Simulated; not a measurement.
A set of 12 reactions (isomerisation), with CCSD(T)/CBS values in kJ/mol:

```tsv
reaction	ΔE
`CCCC=O` → `C=CCCO`	53.8
`F[C]1=[CH][AlH]1` → `FC#[C][AlH2]`	28.5
`O[SiH2]C[SiH2]O` → `OC[SiH2][SiH2]O`	242.4
`O[SiH2]C[SiH2]O` → `CO[SiH2]O[SiH3]`	-3.4
`O[SiH2][SiH](F)S` → `O[Si](F)([SiH3])S`	-35.8
`CC[Si]N` → `C=C[SiH2]N`	-20.1
`C#[C][Al]([CH3])[NH]C` → `C=[C]([AlH2])C(C)=N`	126.4
`CO[Si@H](Cl)[Si@H](O)Cl` → `O[SiH](O)C[SiH](Cl)Cl`	-141.3
`F[SiH2]OC[SiH3]` → `FCO[SiH2][SiH3]`	193.2
`F[SiH2]OC[SiH3]` → `O[SiH](F)C[SiH3]`	-129.8
`C[C](=N)[AlH2]` → `C=[CH][AlH][NH2]`	-152.4
`[BH2][AlH][O][SiH3]` → `[AlH2][BH]O[SiH3]`	36.6
```

Gas-phase electronic energies from the program, PBE0-D4/def2-TZVP geometries. CCSD(T)/CBS is the MP2 limit (def2-TZVPP, def2-QZVPP) plus CCSD(T) − MP2 in def2-TZVPP, frozen cores. DFT in def2-TZVPP. B3LYP here is the variant with VWN-RPA as its local correlation; programs differ in this. One conformer a species, not always the lowest.

Problem. Give the mean, mean absolute and largest difference (level minus CCSD(T)/CBS, kJ/mol) for: PBE-D4, r2SCAN-D4, PBE0-D4, B3LYP-D4, PBE, B3LYP, MP2/def2-TZVPP, CCSD/def2-TZVPP, HF/def2-QZVPP, MP2/def2-QZVPP, SCS-MP2/def2-QZVPP, HF/CBS(def2), MP2/CBS(def2), CCSD/CBS(def2). (Estimate.)

Solution. The calculation gave: 
```
             level  mean  mean absolute  largest
            PBE-D4  -0.5           16.9    -32.1
         r2SCAN-D4   0.0            6.1    -15.3
           PBE0-D4  -0.7           11.9    -24.5
          B3LYP-D4  -0.9            7.8     15.3
               PBE  -0.1           16.7    -32.9
             B3LYP  -0.2            8.6     21.2
    MP2/def2-TZVPP   1.7            5.8     14.5
   CCSD/def2-TZVPP  -0.4            3.3     -8.3
     HF/def2-QZVPP  -2.9           14.2    -46.1
    MP2/def2-QZVPP   2.1            6.8     16.0
SCS-MP2/def2-QZVPP   1.1            6.3    -12.3
      HF/CBS(def2)  -2.9           14.3    -46.5
     MP2/CBS(def2)   2.3            7.5     16.5
    CCSD/CBS(def2)   0.2            2.1     -4.8
```

The largest T1 diagnostic in the set is 0.015, for `F[C]1=[CH][AlH]1` (customary mark 0.02).

CCSD(T)/CBS is a level of theory with its own doubt, and the functionals carry their triple-zeta basis error, so these figures describe this set and don't rank the functionals.

Wall-clock times of runs on species here (6 to 14 atoms): PBE-D4/def2-TZVPP single point (22 runs), 1.8 to 14 s each on 2 to 4 threads, plus one NVIDIA H100 GPU for 3 of the runs; B3LYP-D4/def2-TZVPP single point (22 runs), 2.3 to 13 s each on 2 to 4 threads, plus one NVIDIA H100 GPU for 3 of the runs; PBE0-D4/def2-TZVP relaxation (22 runs), 11 s to 2.4 min each on 2 to 4 threads, plus one NVIDIA H100 GPU for 3 of the runs; PBE0-D4/def2-TZVP vibrational analysis (10 runs), 40 s to 5.3 min each on 2 to 4 threads. They ran on various AMD EPYC, Arm Neoverse and Intel Xeon processors (where recorded). Some hosts and some GPUs were shared with other jobs. The program was a development build.
